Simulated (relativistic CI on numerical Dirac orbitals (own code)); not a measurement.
# Slater and spin-orbit integrals, Mt LXXV

Computed by Dirac-Coulomb-Breit CI, KLI orbitals optimised for each configuration, model QED (radiative potential, 1s self-energy scaled to tabulated hydrogen-like ionisation energies), unscaled Slater integrals (own radial code, finite nucleus).

Slater integrals F^k, G^k are unscaled and averaged over j, outside the closed core [Ar] 3d10; ζ comes from projecting the Hamiltonian with its Breit term on Σ l·s of the shell.

- 4s2 4p5: ζ(4p) = 4.2854e+06 cm⁻¹; <r>(4p) = 0.2363, <r^2>(4p) = 0.06382 (bohr units).
- 4s2 4p4 4d: F^2(4p,4p) = 417480, ζ(4p) = 4.2889e+06, F^2(4p,4d) = 413580, G^1(4p,4d) = 502770, G^3(4p,4d) = 322780, ζ(4d) = 469260 cm⁻¹; <r>(4p) = 0.2363, <r^2>(4p) = 0.06382, <r>(4d) = 0.2374, <r^2>(4d) = 0.06469 (bohr units).
- 4s2 4p4 4f: F^2(4p,4p) = 417330, ζ(4p) = 4.282e+06, F^2(4p,4f) = 427880, G^2(4p,4f) = 315640, G^4(4p,4f) = 237360, ζ(4f) = 106020 cm⁻¹; <r>(4p) = 0.2364, <r^2>(4p) = 0.06387, <r>(4f) = 0.2154, <r^2>(4f) = 0.05211 (bohr units).

Averages of the first 10 configurations, taken without configuration mixing, which lowers the lowest level and can move excited configurations by several eV; other configurations of the list can lie among them:

| Configuration | Parity | States | Average energy above the lowest level (eV) |
| --- | --- | --- | --- |
| 4s2 4p5 | odd | 6 | 266.8 |
| 4s2 4p4 4d | even | 150 | 914.4 |
| 4s 4p6 | even | 2 | 1029.1 |
| 4s2 4p4 4f | odd | 210 | 1328.6 |
| 4s 4p5 4d | odd | 120 | 1668.7 |
| 4s 4p5 4f | even | 168 | 2082.9 |
| 4s2 4p3 4d 4f | even | 2800 | 1977.7 |
| 4s 4p4 4d2 | even | 1350 | 2314.0 |
| 4p6 4d | even | 10 | 2442.0 |
| 4p6 4f | odd | 14 | 2856.3 |

Cost: the run behind this took 2.3 s of wall time on one thread of Arm Neoverse N1. The host was shared with other jobs.
